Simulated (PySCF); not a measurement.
Isomers of C5H10O2Si2, one GFN2-xTB conformer each. Single-point energies are computed at PBE0/pcSseg-1 (PySCF, gas phase, no added dispersion term), electronic only.

Question: Rank them by PBE0/pcSseg-1 energy, lowest first (kcal/mol).
A. `[O:1]=[C:2]([OH:3])[C:4]1=[C:5]([CH2:6][SiH3:7])[CH2:8][SiH2:9]1` with O1–C2–O3–H 0°, O1–C2–C4–C5 6°, C4–C5–C6–Si7 -86°
B. `[O:1]=[CH:2][C:3]1=[C:4]([CH2:5][CH2:6][OH:7])[SiH2:8][SiH2:9]1` with O1–C2–C3–C4 -178°, C3–C4–C5–C6 -121°, C4–C5–C6–O7 179°, C5–C6–O7–H 60°
C. `[CH2:1]=[CH:2][Si@H:3]([CH:4]=[O:5])[C:6](=[CH2:7])[O:8][SiH3:9]` with C1–C2–Si3–C4 -127°, C2–Si3–C4–O5 123°, C2–Si3–C6–C7 -112°, Si3–C6–O8–Si9 179°
D. `[CH2:1]=[CH:2][O:3]/[C:4]([SiH3:5])=[C:6](/[SiH3:7])[CH:8]=[O:9]` with C1–C2–O3–C4 160°, C2–O3–C4–Si5 155°, C4–C6–C8–O9 169°
E. `[CH3:1][C:2](=[O:3])[C@@:4]1([SiH3:5])[CH:6]=[CH:7][O:8][SiH2:9]1` with C1–C2–C4–Si5 -156°
F. `[O:1]=[C:2]=[C:3]([CH:4]=[O:5])[C@H:6]([SiH3:7])[CH2:8][SiH3:9]` with C2–C3–C4–O5 -179°, C2–C3–C6–Si7 99°, C3–C6–C8–Si9 -168°
G. `[CH:1]#[C:2][C:3]1([SiH2:4][O:5][SiH2:6][OH:7])[CH2:8][CH2:9]1` with C2–C3–Si4–O5 -46°, C3–Si4–O5–Si6 20°, Si4–O5–Si6–O7 -10°, O5–Si6–O7–H 23°
H. `[CH2:1]=[C:2]1[SiH2:3][O:4][SiH2:5][CH:6]=[CH:7][C@H:8]1[OH:9]` with C7–C8–O9–H 171°, C1–C2–Si3–O4 161°, C2–Si3–O4–Si5 -27°, Si3–O4–Si5–C6 3°, O4–Si5–C6–C7 37°
I. `[CH2:1]=[C:2]([CH3:3])[Si@@H:4]1[CH2:5][SiH2:6][C:7](=[O:8])[O:9]1` with C1–C2–Si4–C5 103°
J. `[O:1]=[C:2]1[SiH2:3][O:4][SiH2:5][C@@H:6]1[CH:7]1[CH2:8][CH2:9]1` with Si5–C6–C7–C8 74°, O1–C2–Si3–O4 -149°, C2–Si3–O4–Si5 -4°, Si3–O4–Si5–C6 -13°, O4–Si5–C6–C7 155°

Answer: I (0.0), J (7.1), H (8.4), G (10.2), E (22.8), A (31.9), F (57.3), B (60.6), C (60.8), D (82.0).

As drawn, the lowest has a C(=O)–O unit and an Si–O bond, which the highest lacks. Neighbours under 2.5 kcal/mol apart (O=C1[SiH2]O[SiH2][C@@H]1C1CC1 and C=C1[SiH2]O[SiH2]C=C[C@H]1O; C=C1[SiH2]O[SiH2]C=C[C@H]1O and C#CC1([SiH2]O[SiH2]O)CC1; O=CC1=C(CCO)[SiH2][SiH2]1 and C=C[Si@H](C=O)C(=C)O[SiH3]) can change places with a better method, another conformer or zero-point energy. GFN2-xTB itself gives, in the same order: 45.5, 11.7, 21.9, 0.0, 30.7, 65.0, 80.4, 104.4, 86.4, 93.8. GFN2-xTB puts C#CC1([SiH2]O[SiH2]O)CC1 lowest instead; measured from each level's own lowest isomer, the values differ by up to 45.5 kcal/mol (C=C(C)[Si@@H]1C[SiH2]C(=O)O1: 45.5 against 0.0).

Q: Which frontier levels, dipoles and rotational constants go with these structures?

A: 
```csv
SMILES,"HOMO (eV, PBE0/pcSseg-1)",LUMO (eV),dipole (D),"A, B, C (MHz)"
C=C(C)[Si@@H]1C[SiH2]C(=O)O1,-7.37,-0.56,4.83,"2089, 789.8, 659.9"
O=C1[SiH2]O[SiH2][C@@H]1C1CC1,-6.64,-1.30,1.82,"2042, 890.3, 663.4"
C=C1[SiH2]O[SiH2]C=C[C@H]1O,-7.54,-0.77,1.07,"1638, 1088, 742.7"
C#CC1([SiH2]O[SiH2]O)CC1,-7.79,0.09,2.56,"1816, 858.6, 669.4"
CC(=O)[C@@]1([SiH3])C=CO[SiH2]1,-6.76,-0.63,2.28,"1589, 1082, 902.5"
O=C(O)C1=C(C[SiH3])C[SiH2]1,-7.36,-1.29,1.55,"1400, 956.0, 629.3"
O=C=C(C=O)[C@H]([SiH3])C[SiH3],-7.33,-1.89,1.89,"1330, 757.1, 616.8"
O=CC1=C(CCO)[SiH2][SiH2]1,-7.36,-2.16,3.67,"1540, 739.8, 522.7"
C=C[Si@H](C=O)C(=C)O[SiH3],-6.65,-1.43,3.25,"1381, 702.1, 586.4"
C=CO/C([SiH3])=C(/[SiH3])C=O,-7.21,-2.08,2.89,"1259, 957.1, 560.9"
```

Time and hardware: 10 timed runs behind this (PBE0/pcSseg-1 NMR shielding; inputs of 19 atoms) took 31 s to 2.1 min of wall time each (median 79 s), on one thread of various Arm Neoverse and Intel Xeon processors. The hosts were shared with other jobs, which can slow a run.
